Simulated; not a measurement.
Species: Ru2.5+. Configuration: [Kr] 4d(up 3, down 2.5) (fractional occupations, a model configuration).

Calculated with a radial shooting solver on a logarithmic mesh with Libxc functionals: scalar-relativistic Kohn-Sham, LDA (Slater exchange, Perdew-Wang correlation), spin-polarised, spherical densities, finite nucleus; Fermi nuclear charge, rms radius 4.4809 fm.

Energy parts (eV):
total: -123124.503
kinetic: 127284.488
electron-nucleus: -296004.591
Hartree: 49079.206
exchange-correlation: -3483.607

Orbitals (lengths in bohr, moments of r in powers of bohr; <r^-3> diverges for s and p1/2):
\begin{tabular}{lrrrrrr}
orbital & occ. & eigenvalue (eV) & <r> & <r^2> & <1/r> & <r^-3> \\ \hline
1s up & 1 & -21935.44 & 0.03347 & 0.001513 & 45.82 & - \\
1s down & 1 & -21935.44 & 0.03347 & 0.001513 & 45.82 & - \\
2s up & 1 & -3178.576 & 0.1458 & 0.02506 & 10.36 & - \\
2s down & 1 & -3178.500 & 0.1458 & 0.02506 & 10.36 & - \\
2p up & 3 & -2851.771 & 0.1270 & 0.01971 & 10.05 & 2996 \\
2p down & 3 & -2851.712 & 0.1270 & 0.01971 & 10.05 & 2997 \\
3s up & 1 & -582.0611 & 0.4034 & 0.1864 & 3.589 & - \\
3s down & 1 & -582.0071 & 0.4034 & 0.1863 & 3.589 & - \\
3p up & 3 & -474.6626 & 0.4036 & 0.1894 & 3.420 & 514.5 \\
3p down & 3 & -474.6038 & 0.4035 & 0.1894 & 3.420 & 514.5 \\
3d up & 5 & -301.2731 & 0.3844 & 0.1770 & 3.194 & 69.38 \\
3d down & 5 & -301.1946 & 0.3843 & 0.1769 & 3.194 & 69.38 \\
4s up & 1 & -103.8291 & 1.012 & 1.161 & 1.356 & - \\
4s down & 1 & -103.4936 & 1.012 & 1.161 & 1.357 & - \\
4p up & 3 & -73.6770 & 1.114 & 1.421 & 1.214 & 81.42 \\
4p down & 3 & -73.3281 & 1.114 & 1.420 & 1.214 & 81.51 \\
4d up & 3 & -30.9597 & 1.480 & 2.595 & 0.8972 & 6.503 \\
4d down & 2.5 & -30.6186 & 1.483 & 2.607 & 0.8961 & 6.490 \\
\end{tabular}

The highest occupied level is 4d down at -30.619 eV. Summed over all electrons, <r^2> = 28.60 bohr^2, which gives a Langevin (diamagnetic) susceptibility term of -22.6 x 10^-6 cm^3/mol. The electron density at the nucleus is 1.12e+05 e/bohr^3 (large components only).

Time and hardware: the calculation behind this took 0.39 s of wall time on one thread (processor not recorded).
